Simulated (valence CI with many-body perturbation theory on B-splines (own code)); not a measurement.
Ra²²⁺: one-electron terms

Method: relativistic CI+MBPT: six valence electrons over a frozen Dirac-Fock core [Kr] 4d10 4f14, a basis of 9 s, 9 p, 8 d, 6 f, 3 g, 1 h functions for each j, with the one-electron correlation potential Σ1 (screened to all orders), the two-electron term Σ2, the three-electron term Σ3, Breit, model QED; selected single and double excitations, second order for the rest, scaled by the run's own slope (own B-spline code, finite nucleus).

No measured levels were compared; by estimate levels hold to about 250 cm⁻¹ or 0.2 % of their energy and the worst to 1 %, as in measured heavy ions of charge 2 to 7; those with d or f electrons hold less well. Among the levels kept, up to 270 cm⁻¹ of a level comes from second order outside the variational space, and about a tenth of that is noise between levels of different J, which matters for small intervals. The list stops below the first excitations out of the core.

These are the spectroscopic orbitals of the CI (the correlating ones are not listed), shaped by the core and the other valence electrons. h is the expectation value of the core's Dirac-Fock operator, without the valence repulsion; Σ1 is computed up to l = 3 at one energy for each symmetry, that of its lowest orbital but kept below the first core excitation, so for empty shells it is not the orbital's own correlation shift; Breit and QED include the response of the core.

```tsv
Orbital	h (hartree)	Σ1 (cm⁻¹)	Breit (cm⁻¹)	QED (cm⁻¹)	⟨r⟩ (bohr)
5s1/2	-32.099	-23675	5646	4741	0.6942
6s1/2	-19.053	-7315	2361	1977	1.190
7s1/2	-12.663	-3335	1189	1010	1.820
8s1/2	-9.0394	-1852	698	593	2.575
5p1/2	-29.883	-22961	8536	424	0.7158
6p1/2	-17.964	-7122	3556	175	1.238
7p1/2	-12.057	-3345	1838	91.9	1.886
8p1/2	-8.667	-1887	1095	54.8	2.662
5p3/2	-27.898	-17947	4283	682	0.7719
6p3/2	-17.048	-5969	1857	294	1.309
7p3/2	-11.553	-2888	1116	158	1.972
8p3/2	-8.3593	-1656	673	95.1	2.764
5d3/2	-24.402	-14340	2862	-186	0.8238
6d3/2	-15.29	-5138	1288	-83.0	1.408
7d3/2	-10.554	-2645	723	-46.4	2.109
5d5/2	-24.027	-13416	1782	-24.2	0.8397
6d5/2	-15.109	-4897	806	-10.9	1.427
7d5/2	-10.451	-2535	464	-6.1	2.131
5f5/2	-19.765	-9282	560	-128	0.9394
6f5/2	-12.987	-4069	305	-66.4	1.580
5f7/2	-19.673	-9037	138	-77.6	0.9454
6f7/2	-12.941	-3972	74.4	-40.6	1.587
5g7/2	-15.949		53.1	-8.3	1.064
5g9/2	-15.946		-41.0	-0.9	1.064
```

Among the shells of the start configuration 5s2 5p4, Σ1 is largest in size for 5s1/2, where it is 0.34 % of h.

Lowest root of each symmetry, sizes in configuration state functions:

```json
{"J": "0", "Parity": "even", "Roots": "2", "Reference": "24", "Variational": "13733", "Second order": "616795", "Change by selected CI (cm⁻¹)": "-15181", "Change by second order (cm⁻¹)": "-39"}
{"J": "1", "Parity": "even", "Roots": "1", "Reference": "46", "Variational": "19301", "Second order": "1202914", "Change by selected CI (cm⁻¹)": "-13804", "Change by second order (cm⁻¹)": "-74"}
{"J": "2", "Parity": "even", "Roots": "2", "Reference": "65", "Variational": "30605", "Second order": "2321832", "Change by selected CI (cm⁻¹)": "-13928", "Change by second order (cm⁻¹)": "-67"}
{"J": "0", "Parity": "odd", "Roots": "2", "Reference": "25", "Variational": "26862", "Second order": "712756", "Change by selected CI (cm⁻¹)": "-21232", "Change by second order (cm⁻¹)": "-41"}
{"J": "1", "Parity": "odd", "Roots": "3", "Reference": "66", "Variational": "59964", "Second order": "2710192", "Change by selected CI (cm⁻¹)": "-21677", "Change by second order (cm⁻¹)": "-78"}
{"J": "2", "Parity": "odd", "Roots": "4", "Reference": "81", "Variational": "55872", "Second order": "4453019", "Change by selected CI (cm⁻¹)": "-21293", "Change by second order (cm⁻¹)": "-211"}
{"J": "3", "Parity": "odd", "Roots": "3", "Reference": "72", "Variational": "53427", "Second order": "4229266", "Change by selected CI (cm⁻¹)": "-22507", "Change by second order (cm⁻¹)": "-200"}
{"J": "4", "Parity": "odd", "Roots": "2", "Reference": "50", "Variational": "52799", "Second order": "4510411", "Change by selected CI (cm⁻¹)": "-22547", "Change by second order (cm⁻¹)": "-166"}
```

Cost: the run behind this needed 7.7 min (wall time) on one thread of Intel Xeon at 2.3 GHz. The host was shared with other jobs.
